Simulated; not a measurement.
A set of 12 reactions (ligand exchange), with CCSD(T)/CBS values in kJ/mol:

```
                                                                                  reaction      ΔE
                                     `C[NH][SnH2][SiH3]` + H–F → `F[SiH3]` + `C[NH][SnH3]`   -94.9
                  `[AlH2][CH2]OCS` + `[CH2]1[NH][AlH]1` → `[AlH2][N]1[CH2][AlH]1` + `COCS`  -127.1
                              `C=C=C[SiH2]C` + `[OH][GeH3]` → `C[SiH2][O][GeH3]` + `C=C=C`   -93.9
                                  `O[SiH](F)[TeH]` + `N[SiH3]` → `O[SiH](F)N[SiH3]` + H₂Te   -27.5
                                     `NC[SiH]([SiH3])S` + H–F → `F[SiH]([SiH3])S` + CH₃NH₂  -135.9
                                    `C[SiH2][Te]B(O)O` + `SS` → `C[SiH2]SS` + `OB(O)[TeH]`     8.6
                                                `O[SiH](Cl)Br` + NH₃ → `N[SiH](O)Br` + HCl    34.0
                                  `N#[C][GaH2]` + `[OH][AlH2]` → `[AlH2][O][GaH2]` + `C#N`   -29.5
`[NH2][In]([SH])[O][SiH3]` + `O=C([SiH3])S` → `O=C([SiH3])S[SiH3]` + `[NH2][In]([OH])[SH]`    45.7
                                 `F[SiH]1[CH2][GeH2]1` + H₂S → `S[SiH]1[CH2][GeH2]1` + H–F    59.1
                                                          `NB(N)O` + HCl → `NB(O)Cl` + NH₃   -16.7
                                                 `CB(N)C=[Se]` + H₂S → `CB(N)S` + `C=[Se]`   -40.5
```

Isolated molecules relaxed with PBE0-D4/def2-TZVP; ΔE leaves out vibrations. CCSD(T)/CBS is the MP2 limit (def2-TZVPP, def2-QZVPP) plus CCSD(T) − MP2 in def2-TZVPP, frozen cores. This one scheme is used for every species. Functionals use def2-TZVPP. B3LYP here is the variant with VWN-RPA as its local correlation; programs differ in this. Elements past krypton have def2 core potentials. For Br, Ga, Ge, In, Se, Sn, Te outer-core shells are correlated without core-valence functions, which leaves a few kJ/mol of doubt a bond. Scalar relativity is left out up to krypton. One conformer a species, not always the lowest.

Q: Give the mean, mean absolute and largest difference (level minus CCSD(T)/CBS, kJ/mol) for: PBE-D4, r2SCAN-D4, PBE0-D4, B3LYP-D4, ωB97X-V, r2SCAN, PBE0, HF/def2-TZVPP, MP2/def2-TZVPP, SCS-MP2/def2-TZVPP, HF/def2-QZVPP, MP2/def2-QZVPP, MP2/CBS(def2), CCSD/CBS(def2). (Estimate.)

A: The calculation gave: 
```json
{"level": "PBE-D4", "mean": "2.8", "mean absolute": "8.4", "largest": "16.4"}
{"level": "r2SCAN-D4", "mean": "-1.2", "mean absolute": "3.5", "largest": "-7.3"}
{"level": "PBE0-D4", "mean": "1.9", "mean absolute": "5.8", "largest": "11.1"}
{"level": "B3LYP-D4", "mean": "-0.9", "mean absolute": "2.6", "largest": "7.6"}
{"level": "ωB97X-V", "mean": "-1.0", "mean absolute": "3.1", "largest": "-9.3"}
{"level": "r2SCAN", "mean": "-1.5", "mean absolute": "4.1", "largest": "-10.1"}
{"level": "PBE0", "mean": "1.3", "mean absolute": "4.7", "largest": "8.8"}
{"level": "HF/def2-TZVPP", "mean": "-6.1", "mean absolute": "15.4", "largest": "-38.9"}
{"level": "MP2/def2-TZVPP", "mean": "-1.4", "mean absolute": "2.5", "largest": "-7.9"}
{"level": "SCS-MP2/def2-TZVPP", "mean": "-2.7", "mean absolute": "4.7", "largest": "-15.1"}
{"level": "HF/def2-QZVPP", "mean": "-6.3", "mean absolute": "16.4", "largest": "-41.4"}
{"level": "MP2/def2-QZVPP", "mean": "-0.7", "mean absolute": "2.7", "largest": "-6.2"}
{"level": "MP2/CBS(def2)", "mean": "0.0", "mean absolute": "3.3", "largest": "-6.9"}
{"level": "CCSD/CBS(def2)", "mean": "-0.4", "mean absolute": "2.4", "largest": "4.8"}
```

The largest T1 diagnostic in the set is 0.017, for `O=C([SiH3])S` (customary mark 0.02).

CCSD(T)/CBS is a level of theory with its own doubt, and the functionals carry their triple-zeta basis error, so these figures describe this set and don't rank the functionals.

Wall-clock times of runs on species here (2 to 14 atoms): PBE-D4/def2-TZVPP single point (43 runs), 0.2 to 10 s each on 2 to 4 threads, plus one NVIDIA H100 GPU for 2 of the runs; B3LYP-D4/def2-TZVPP single point (43 runs), 0.25 to 21 s each on 2 to 4 threads, plus one NVIDIA H100 GPU for 2 of the runs; wB97X-V/def2-TZVPP single point (43 runs), 0.4 to 33 s each on 2 to 4 threads, plus one NVIDIA H100 GPU for 2 of the runs; MP2/def2-QZVPP single point (28 runs), 4.7 to 44 s each on 2 to 4 threads, plus one NVIDIA H100 GPU for 3 of the runs; PBE0-D4/def2-TZVP relaxation (43 runs), 0.6 s to 2.2 min each on 2 to 4 threads, plus one NVIDIA H100 GPU for 3 of the runs; PBE0-D4/def2-TZVP vibrational analysis (31 runs), 1.2 s to 3.6 min each on 2 to 4 threads. They ran on various AMD EPYC, Arm Neoverse and Intel Xeon processors (where recorded). Some hosts and some GPUs were shared with other jobs. The program was a development build.
